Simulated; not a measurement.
Results of a calculation; reference values are marked as such.
Species: Cf. Configuration: [Rn] 5f10 7s2.

Code: a radial shooting solver on a logarithmic mesh with Libxc functionals. Model: Dirac Kohn-Sham, BLYP, spin-unpolarised, spherical densities, point nucleus; open shells fill j = l - 1/2 first.

Energy parts (hartree):
| part | energy |
|---|---|
| total | -33110.7060 |
| kinetic | 42300.3387 |
| electron-nucleus | -87102.5517 |
| Hartree | 12232.8024 |
| exchange-correlation | -541.2954 |

Orbitals (lengths in bohr, moments of r in powers of bohr):
| orbital | occ. | eigenvalue (hartree) | <r^2> | <r^4> | <r> |
|---|---|---|---|---|---|
| 1s1/2 | 2 | -4978.200 | 0.0002170 | 1.380e-07 | 0.01237 |
| 2s1/2 | 2 | -952.6510 | 0.003165 | 0.00001811 | 0.05106 |
| 2p1/2 | 2 | -919.9673 | 0.002150 | 0.00001017 | 0.04098 |
| 2p3/2 | 4 | -726.1302 | 0.003309 | 0.00002157 | 0.05208 |
| 3s1/2 | 2 | -245.1668 | 0.02055 | 0.0006438 | 0.1334 |
| 3p1/2 | 2 | -230.3994 | 0.01835 | 0.0005403 | 0.1249 |
| 3p3/2 | 4 | -184.9903 | 0.02440 | 0.0009325 | 0.1448 |
| 3d3/2 | 4 | -162.3843 | 0.01816 | 0.0005801 | 0.1244 |
| 3d5/2 | 6 | -153.5411 | 0.01974 | 0.0006749 | 0.1301 |
| 4s1/2 | 2 | -64.65290 | 0.09406 | 0.01266 | 0.2884 |
| 4p1/2 | 2 | -57.89542 | 0.09314 | 0.01271 | 0.2858 |
| 4p3/2 | 4 | -45.68249 | 0.1193 | 0.02066 | 0.3240 |
| 4d3/2 | 4 | -35.17439 | 0.1167 | 0.02087 | 0.3183 |
| 4d5/2 | 6 | -32.98676 | 0.1247 | 0.02375 | 0.3293 |
| 4f5/2 | 6 | -19.14096 | 0.1142 | 0.02276 | 0.3132 |
| 4f7/2 | 8 | -18.54147 | 0.1180 | 0.02420 | 0.3185 |
| 5s1/2 | 2 | -14.69487 | 0.3886 | 0.2111 | 0.5894 |
| 5p1/2 | 2 | -11.95332 | 0.4164 | 0.2466 | 0.6088 |
| 5p3/2 | 4 | -8.84706 | 0.5341 | 0.4066 | 0.6897 |
| 5d3/2 | 4 | -4.87872 | 0.6532 | 0.6423 | 0.7582 |
| 5d5/2 | 6 | -4.41830 | 0.7025 | 0.7450 | 0.7862 |
| 6s1/2 | 2 | -2.04485 | 1.906 | 5.274 | 1.305 |
| 6p1/2 | 2 | -1.24350 | 2.414 | 8.844 | 1.463 |
| 6p3/2 | 4 | -0.77045 | 3.468 | 18.79 | 1.749 |
| 5f5/2 | 6 | -0.16243 | 1.787 | 8.470 | 1.188 |
| 7s1/2 | 2 | -0.14328 | 17.65 | 506.1 | 3.932 |
| 5f7/2 | 4 | -0.10361 | 2.006 | 12.00 | 1.246 |

The highest occupied level is 5f7/2 at -2.819 eV. The density falls to 0.001 e/bohr^3 at r = 5.07 bohr.

The run behind this took 0.3 s of wall time on one thread of Arm Neoverse N1. The host was shared, so the time is rough.
